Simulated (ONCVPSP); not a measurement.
# Building the ONCV potential for ytterbium (LDA (Perdew-Wang 92), scalar-relativistic).

Input for ONCVPSP 4.0.1:

```
# ATOM AND REFERENCE CONFIGURATION
# atsym  z   nc   nv     iexc    psfile
  Yb 70.00   12    3  -001012      upf
#
#   n    l    f
    1    0    2.00
    2    0    2.00
    2    1    6.00
    3    0    2.00
    3    1    6.00
    3    2   10.00
    4    0    2.00
    4    1    6.00
    4    2   10.00
    4    3   13.00
    5    0    2.00
    5    1    6.00
    5    2    1.00
    6    0    1.00
    6    1    1.00
#
# PSEUDOPOTENTIAL AND OPTIMIZATION
# lmax
    2
#
#   l,   rc,      ep,       ncon, nbas, qcut
    0    3.00    0.00    3    8    2.30
    1    3.50    0.00    4    7    2.00
    2    2.00    0.00    4    8    5.00
#
# LOCAL POTENTIAL
# lloc, lpopt,  rc(5),   dvloc0
    4    5    1.30    0.00
#
# VANDERBILT-KLEINMAN-BYLANDER PROJECTORs
# l, nproj, debl
    0    3    1.10
    1    2    2.40
    2    2    2.10
#
# MODEL CORE CHARGE
# icmod, fcfact, rcfact
    3    1.75    1.05
#
# LOG DERIVATIVE ANALYSIS
# epsh1, epsh2, depsh
   -2.00    5.00    0.02
#
# OUTPUT GRID
# rlmax, drl
    6.00    0.01
#
# TEST CONFIGURATIONS
# ncnf
    4
# nvcnf
#   n    l    f
    3
    5    2    1.00
    6    0    2.00
    6    1    0.00
#
    3
    5    2    1.00
    6    0    1.00
    6    1    0.00
#
    3
    5    2    1.00
    6    0    0.00
    6    1    0.00
#
    3
    5    2    1.00
    6    0    0.00
    6    1    2.00
#
```

Command:

```bash
oncvpsp.x < Yb.dat > Yb.out
```

Output (shortened: citation, most of the input echo, consistency checks and plot data are left out):

```
ONCVPSP  (Optimized Norm-Conservinng Vanderbilt PSeudopotential)
scalar-relativistic version 4.0.1

#   n    l    f        energy (Ha)
    1    0    2.00    -2.2490675E+03
    2    0    2.00    -3.8135941E+02
    2    1    6.00    -3.3626544E+02
    3    0    2.00    -8.6212737E+01
    3    1    6.00    -7.2621942E+01
    3    2   10.00    -5.6045622E+01
    4    0    2.00    -1.7208633E+01
    4    1    6.00    -1.2740915E+01
    4    2   10.00    -6.8601453E+00
    4    3   13.00    -4.1372887E-01
    5    0    2.00    -2.2396939E+00
    5    1    6.00    -1.1979269E+00
    5    2    1.00    -1.1595383E-01
    6    0    1.00    -2.0538298E-01
    6    1    1.00    -7.5102896E-02

Reference configufation results
  iterations    37
  all-electron total energy (Ha)   -1.40508621D+04

Begin loop to  construct optimized pseudo wave functions
and semi-local pseudopoentials for all angular momenta

   Wellstate for l =  0  n =  8
     eigenvalue =   0.8946
     asymptotic potential =   1.3946
     half-point radius =  6.6055

   Wellstate for l =  0  n =  9
     eigenvalue =   1.9946
     asymptotic potential =   2.4946
     half-point radius =  5.9888

Calculating optimized projector #   1

 for l=   0

    Fraction of norm inside rc  0.362436
    Optimizing pswf for qcut=   2.30 a_B^-1,  ecut=   2.64 Ha
    Residual kinetic energy error=  3.39D-04 Ha

    Energy error per electron        Cutoff
         Ha          eV             Ha
         0.01000     0.27211        1.35
         0.00100     0.02721        2.34
         0.00010     0.00272        6.04
         0.00001     0.00027       21.59

Calculating optimized projector #   2

 for l=   0

    Fraction of norm inside rc  0.146393
    Optimizing pswf for qcut=   2.30 a_B^-1,  ecut=   2.64 Ha
    Residual kinetic energy error=  5.21D-03 Ha

    Energy error per electron        Cutoff
         Ha          eV             Ha
         0.01000     0.27211        2.46
         0.00100     0.02721        3.85
         0.00010     0.00272       10.51
         0.00001     0.00027       22.75

Calculating optimized projector #   3

 for l=   0

    Fraction of norm inside rc  0.136498
    Optimizing pswf for qcut=   2.30 a_B^-1,  ecut=   2.64 Ha
    Residual kinetic energy error=  1.69D-01 Ha

    Energy error per electron        Cutoff
         Ha          eV             Ha
         0.01000     0.27211        4.65
         0.00100     0.02721        7.97
         0.00010     0.00272       20.11
         0.00001     0.00027       36.14

   Wellstate for l =  1  n =  9
     eigenvalue =   2.3249
     asymptotic potential =   2.8249
     half-point radius =  5.9479

Calculating optimized projector #   1

 for l=   1

    Fraction of norm inside rc  0.201587
    Optimizing pswf for qcut=   2.00 a_B^-1,  ecut=   2.00 Ha
    Residual kinetic energy error=  2.64D-04 Ha

    Energy error per electron        Cutoff
         Ha          eV             Ha
         0.01000     0.27211        0.34
         0.00100     0.02721        1.36
         0.00010     0.00272        2.86
         0.00001     0.00027        7.98

Calculating optimized projector #   2

 for l=   1

    Fraction of norm inside rc  0.218652
    Optimizing pswf for qcut=   2.00 a_B^-1,  ecut=   2.00 Ha
    Residual kinetic energy error=  2.94D-01 Ha

    Energy error per electron        Cutoff
         Ha          eV             Ha
         0.01000     0.27211        6.30
         0.00100     0.02721       13.29
         0.00010     0.00272       15.92
         0.00001     0.00027       17.72

   Wellstate for l =  2  n =  7
     eigenvalue =   1.9840
     asymptotic potential =   2.4840
     half-point radius =  4.1183

Calculating optimized projector #   1

 for l=   2

    Fraction of norm inside rc  0.354246
    Optimizing pswf for qcut=   5.00 a_B^-1,  ecut=  12.48 Ha
    Residual kinetic energy error=  1.24D-04 Ha

    Energy error per electron        Cutoff
         Ha          eV             Ha
         0.01000     0.27211        7.43
         0.00100     0.02721       10.26
         0.00010     0.00272       13.10
         0.00001     0.00027       40.61

Calculating optimized projector #   2

 for l=   2

    Fraction of norm inside rc  0.117735
    Optimizing pswf for qcut=   5.00 a_B^-1,  ecut=  12.48 Ha
    Residual kinetic energy error=  7.37D-04 Ha

    Energy error per electron        Cutoff
         Ha          eV             Ha
         0.01000     0.27211        9.26
         0.00100     0.02721       12.11
         0.00010     0.00272       15.16
         0.00001     0.00027       32.09

Construct Vanderbilt / Kleinmman-Bylander projectors

B matrix Hermiticity error, ll=   0
   1   2   -4.4191E-05
   1   3    8.1467E-05
   2   3    4.6935E-05

  Orthonormal projector coefficients  8.8787E+00  1.6748E+00  2.2449E-01

B matrix Hermiticity error, ll=   1
   1   2    4.8366E-05

  Orthonormal projector coefficients  4.8126E+00  4.6594E-01

B matrix Hermiticity error, ll=   2
   1   2   -1.4075E-04

  Orthonormal projector coefficients  4.6951E+00  6.7764E-01

Model core correction analysis
  based on d2Exc/dn_idn_j

d2excae - all-electron derivatives

   -1.797467D-02   -1.728024D-02   -1.018108D-02
   -1.727542D-02   -2.507907D-02   -1.840266D-02
   -1.017597D-02   -1.839888D-02   -2.340739D-02

d2excps - pseudofunction derivatives with no core correction

   -5.347588D-02   -2.857181D-02   -1.338398D-02
   -2.858600D-02   -3.136990D-02   -2.066070D-02
   -1.338517D-02   -2.065993D-02   -2.427677D-02

rms 2nd derivative error    1.327849E-02

rmatch, rhocmatch    2.5151    0.1151

Teter function model core charge with specified parameters

d2excps - pseudofunction derivatives with core correction

   -4.545556D-02   -2.671054D-02   -1.295152D-02
   -2.671451D-02   -3.055007D-02   -2.043571D-02
   -1.295010D-02   -2.043449D-02   -2.420943D-02

rms 2nd derivative error    1.047457E-02

Pseudoatom total energy   -1.359887

Diagnostic tests using Vanderbilt-Kleinman-Bylander pseudopotentials
  1 or more projectors used as specified by nproj input data

   l    rcore       rmatch      e in        delta e   norm test  slope test

   0   3.0095407   3.1009169  -0.2053830   0.0000195   1.0000428   1.0017066
   0   3.0095407   3.1009169   0.8946170  -0.0000106   1.0001711   1.0001711
   0   3.0095407   3.1009169   1.9946170   0.0001446   1.0000314   1.0000314

   1   3.5159907   3.6227438  -0.0751029   0.0000001   1.0000093   1.0000070
   1   3.5159907   3.6227438   2.3248971   0.0000193   1.0001053   1.0001053

   2   2.0037223   2.0645597  -0.1159538   0.0000022   1.0000367   1.0000484
   2   2.0037223   2.0645597   1.9840462   0.0000177   1.0002753   1.0002753

 Testing for bound ghosts
   n   l    E NL Schr. Eq   E Basis Diag.   E Cutoff

       0                       -2.597259     38.31  WARNING - GHOST(-)
   1   0       -0.205363       -0.204248     38.31

       1                       -0.854366     17.80  WARNING - GHOST(-)
   2   1       -0.075103       -0.071274     17.80

   3   2       -0.115952       -0.104313     85.55

 Testing for highly-localized positive-energy ghosts
       l    <radius>/rc     E Basis Diag.   E Cutoff

       0        0.678155        3.337448     38.31  WARNING - GHOST(+)

Test configuration 0

   n   l     f        eae           eps        diff
   1   0  2.0000-2249.06750542
   2   0  2.0000 -381.35941260
   2   1  6.0000 -336.26544214
   3   0  2.0000  -86.21273678
   3   1  6.0000  -72.62194165
   3   2 10.0000  -56.04562232
   4   0  2.0000  -17.20863252
   4   1  6.0000  -12.74091457
   4   2 10.0000   -6.86014534
   4   3 13.0000   -0.41372887
   5   0  2.0000   -2.23969387
   5   1  6.0000   -1.19792686
   5   2  1.0000   -0.11595383   -0.11595159    2.23D-06
   6   0  1.0000   -0.20538298   -0.20536347    1.95D-05
   6   1  1.0000   -0.07510290   -0.07510279    1.11D-07

    Total energies and differences
      AE_ref= -1.40508621D+04  AE_tst= -1.40508621D+04  dif=  0.00D+00
      PS_ref= -1.35988715D+00  PS_tst= -1.35988715D+00  dif=  2.22D-16
      PSP excitation error= -2.22D-16

Test configuration 1

   n   l     f        eae           eps        diff
   1   0  2.0000-2249.01344972
   2   0  2.0000 -381.30594006
   2   1  6.0000 -336.21196778
   3   0  2.0000  -86.15945268
   3   1  6.0000  -72.56865904
   3   2 10.0000  -55.99233675
   4   0  2.0000  -17.15516531
   4   1  6.0000  -12.68741189
   4   2 10.0000   -6.80661531
   4   3 13.0000   -0.36021519
   5   0  2.0000   -2.18576759
   5   1  6.0000   -1.14452823
   5   2  1.0000   -0.07454076   -0.07440041    1.40D-04
   6   0  2.0000   -0.17333875   -0.17383258   -4.94D-04

    Total energies and differences
      AE_ref= -1.40508621D+04  AE_tst= -1.40509881D+04  dif= -1.26D-01
      PS_ref= -1.35988715D+00  PS_tst= -1.48611375D+00  dif= -1.26D-01
      PSP excitation error=  2.04D-04

Test configuration 2

   n   l     f        eae           eps        diff
   1   0  2.0000-2249.26376289
   2   0  2.0000 -381.55494078
   2   1  6.0000 -336.46104877
   3   0  2.0000  -86.40801720
   3   1  6.0000  -72.81723220
   3   2 10.0000  -56.24089736
   4   0  2.0000  -17.40389625
   4   1  6.0000  -12.93618805
   4   2 10.0000   -7.05540904
   4   3 13.0000   -0.60893032
   5   0  2.0000   -2.43480939
   5   1  6.0000   -1.39313044
   5   2  1.0000   -0.30245749   -0.30207516    3.82D-04
   6   0  1.0000   -0.38024608   -0.37946475    7.81D-04

    Total energies and differences
      AE_ref= -1.40508621D+04  AE_tst= -1.40507138D+04  dif=  1.48D-01
      PS_ref= -1.35988715D+00  PS_tst= -1.21167058D+00  dif=  1.48D-01
      PSP excitation error=  8.86D-05

Test configuration 3

   n   l     f        eae           eps        diff
   1   0  2.0000-2249.55833393
   2   0  2.0000 -381.84753540
   2   1  6.0000 -336.75377853
   3   0  2.0000  -86.69953022
   3   1  6.0000  -73.10876352
   3   2 10.0000  -56.53247126
   4   0  2.0000  -17.69577661
   4   1  6.0000  -13.22818709
   4   2 10.0000   -7.34750786
   4   3 13.0000   -0.90084039
   5   0  2.0000   -2.72733480
   5   1  6.0000   -1.68387489
   5   2  1.0000   -0.56458483   -0.55971730    4.87D-03

    Total energies and differences
      AE_ref= -1.40508621D+04  AE_tst= -1.40502217D+04  dif=  6.40D-01
      PS_ref= -1.35988715D+00  PS_tst= -7.22828736D-01  dif=  6.37D-01
      PSP excitation error=  3.31D-03

Test configuration 4

   n   l     f        eae           eps        diff
   1   0  2.0000-2249.11755859
   2   0  2.0000 -381.40891104
   2   1  6.0000 -336.31493226
   3   0  2.0000  -86.26202621
   3   1  6.0000  -72.67122833
   3   2 10.0000  -56.09491913
   4   0  2.0000  -17.25814452
   4   1  6.0000  -12.79046957
   4   2 10.0000   -6.90973866
   4   3 13.0000   -0.46329979
   5   0  2.0000   -2.28972312
   5   1  6.0000   -1.24722575
   5   2  1.0000   -0.15355467   -0.15348761    6.71D-05
   6   1  2.0000   -0.09419973   -0.09398982    2.10D-04

    Total energies and differences
      AE_ref= -1.40508621D+04  AE_tst= -1.40507276D+04  dif=  1.34D-01
      PS_ref= -1.35988715D+00  PS_tst= -1.22568235D+00  dif=  1.34D-01
      PSP excitation error=  2.64D-04
```

Note: ghosts flagged at negative energy: s at -70.7 eV, p at -23.2 eV; GHOST(+) flagged for s at 90.8 eV. A true bound ghost makes a file unfit for plane-wave use.

The run took about 11 s on one core of a shared server CPU.
